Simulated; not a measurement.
`B1C[SiH2]C1` at its PBE0-D4/def2-TZVP geometry, where that method's forces vanish. The species carries charge 0 and has multiplicity 1.

```json
{"atom": "B1", "x (Å)": "0.3118", "y (Å)": "-0.0627", "z (Å)": "-1.0958"}
{"atom": "C2", "x (Å)": "-1.1580", "y (Å)": "-0.1474", "z (Å)": "-0.5944"}
{"atom": "Si3", "x (Å)": "-0.2193", "y (Å)": "0.4787", "z (Å)": "0.9506"}
{"atom": "C4", "x (Å)": "1.2314", "y (Å)": "-0.4352", "z (Å)": "0.1018"}
{"atom": "H5", "x (Å)": "0.6588", "y (Å)": "0.6558", "z (Å)": "-1.9899"}
{"atom": "H6", "x (Å)": "-1.4869", "y (Å)": "-1.1320", "z (Å)": "-0.2451"}
{"atom": "H7", "x (Å)": "-1.9632", "y (Å)": "0.3782", "z (Å)": "-1.0973"}
{"atom": "H8", "x (Å)": "-0.0818", "y (Å)": "1.9487", "z (Å)": "1.0861"}
{"atom": "H9", "x (Å)": "-0.6653", "y (Å)": "-0.1086", "z (Å)": "2.2383"}
{"atom": "H10", "x (Å)": "2.2727", "y (Å)": "-0.1320", "z (Å)": "0.1370"}
{"atom": "H11", "x (Å)": "1.0999", "y (Å)": "-1.4435", "z (Å)": "0.5087"}
```

Problem. For each bond, give half the difference of the two atoms' forces along it (eV/Å; positive pushes the atoms apart) under PBE-D4, r2SCAN-D4, B3LYP-D4, ωB97M-V in def2-TZVPP. (Estimate.)

Solution. Computed: 
```csv
bond,length (Å),PBE-D4,r2SCAN-D4,B3LYP-D4,ωB97M-V
B1–C2,1.555,0.01,0.04,0.12,0.11
B1–C4,1.555,0.01,0.04,0.12,0.11
B1–H5,1.198,0.05,-0.04,-0.17,-0.18
C2–Si3,1.913,0.09,0.04,0.19,0.09
C2–H6,1.095,0.11,-0.02,-0.07,-0.05
C2–H7,1.085,0.08,-0.04,-0.06,-0.07
Si3–C4,1.913,0.09,0.04,0.19,0.09
Si3–H8,1.483,0.04,-0.02,-0.15,-0.13
Si3–H9,1.484,0.07,-0.02,-0.17,-0.18
C4–H10,1.085,0.08,-0.04,-0.06,-0.07
C4–H11,1.095,0.11,-0.02,-0.07,-0.05
```

B3LYP here is the variant with VWN-RPA as its local correlation; programs differ in this.

Wall times of runs on this molecule (11 atoms): PBE-D4/def2-TZVPP single point, 4.6 s; PBE0-D4/def2-TZVPP single point, 6 s; B3LYP-D4/def2-TZVPP single point, 10 s; B97M-V/def2-TZVPP single point, 18 s; PBE0-D4/def2-TZVP relaxation, 42 s; PBE0-D4/def2-TZVP vibrational analysis, 3.4 min. They ran on 2 threads of Arm Neoverse V1. The hosts were shared, so the times are rough. The program was a development build.
